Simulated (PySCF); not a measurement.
C3H6ClFSi, SMILES Cl/C(C)=C\[SiH2]F. Heavy atoms are numbered as in [CH3:1]/[C:2]([Cl:3])=[CH:4]/[SiH2:5][F:6]. Hydrogens are named by the atom that carries them.

Coordinates come from a B3LYP-D3(BJ)/def2-SVP optimisation. The structure was generated by enumeration; whether it is a known compound was not checked. The values are those of a single conformer.

Computed with PBE/def2-TZVP (PySCF).

ESP charges are fitted to the potential on shells at 1.4 to 2.0 van der Waals radii. Atomic charges (e), one atom of each kind:

| atom | Mulliken | Löwdin | meta-Löwdin | ESP fit | IAO |
|---|---|---|---|---|---|
| C1 (CH3) | -0.34 | -0.30 | -0.35 | -0.60 | -0.44 |
| C2 | 0.12 | -0.47 | 0.07 | 0.21 | 0.05 |
| Cl3 | -0.11 | 0.39 | -0.06 | -0.09 | -0.04 |
| C4 (CH) | -0.30 | -0.30 | -0.41 | -0.35 | -0.50 |
| Si5 (SiH2) | 0.46 | 0.17 | 0.89 | 0.45 | 1.05 |
| F6 | -0.30 | -0.01 | -0.49 | -0.25 | -0.53 |
| H on C1 | 0.14 | 0.14 | 0.14 | 0.19 | 0.17 |
| H on C4 | 0.13 | 0.15 | 0.14 | 0.19 | 0.17 |
| H on Si5 | -0.03 | -0.03 | -0.10 | -0.07 | -0.13 |

Computed Mayer and Wiberg (Löwdin basis) orders of the bonds:
| bond | Mayer | Wiberg |
|---|---|---|
| C1–C2 | 0.97 | 1.31 |
| C2–Cl3 | 1.05 | 1.58 |
| C2–C4 | 1.79 | 2.01 |
| C4–Si5 | 1.00 | 1.13 |
| Si5–F6 | 1.10 | 1.71 |
